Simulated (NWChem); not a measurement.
|  | SMILES | formula | geometry optimised at |
|---|---|---|---|
| A | O[SiH2]CF | CH5FOSi | B3LYP/6-31G* (spherical d) |
| B | C(=C(/F)Cl)(/Cl)F | C2Cl2F2 | PBE0/def2-SVP |
| C | B1OBOBO1 | B3H3O3 | PBE0/def2-SVP |
| D | Cl[C]Cl | CCl2, singlet | PBE-D3(BJ)/def2-SVP |

Rank by static isotropic polarisability, lowest first, as NWChem gives it at PBE/6-31+G*. Flexible species stand in one conformer each, which need not be the lowest.

D (38.9 bohr³), A (42.7 bohr³), C (44.9 bohr³), B (50.8 bohr³)
